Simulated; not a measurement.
Bonds to the group Y in Y-Bi(OH)2. Isolated molecules, 0 K electronic values unless said otherwise. Each species was relaxed from one start; no search for lower structures was made at this level. In the def2 sets, heavy atoms carry core potentials. Strings in code marks are SMILES.

All values below come from an electronic-structure code with B3LYP-D3(BJ)/def2-TZVP // PBE0-D3(BJ)/def2-SVP. All candidates: neutral, multiplicity 1. B3LYP has the VWN-RPA correlation part, as in Gaussian.

| Property | Value |
|---|---|
| HOMO | -8.07 eV |
| vertical ionisation energy (Delta-SCF) | 10.29 eV |
| HOMO–LUMO gap | 6.25 eV |

Question: Name which member has these values.
A. `[OH][Bi]([OH])[CH]1CCCC1`
B. `CCC[CH2][Bi]([OH])[OH]`
C. `C[CH](C)[Bi]([OH])[OH]`
D. `[OH][Bi]([OH])[C](F)(F)F` (H–O–Bi–O torsion 59°, O–Bi–O–H torsion -57°)

Answer: D, `[OH][Bi]([OH])[C](F)(F)F` (H–O–Bi–O torsion 59°, O–Bi–O–H torsion -57°). The others give `[OH][Bi]([OH])[CH]1CCCC1`: -6.91 eV, 8.82 eV, 5.82 eV; `C[CH](C)[Bi]([OH])[OH]`: -6.76 eV, 8.76 eV, 5.64 eV; `CCC[CH2][Bi]([OH])[OH]`: -7.01 eV, 8.97 eV, 5.99 eV
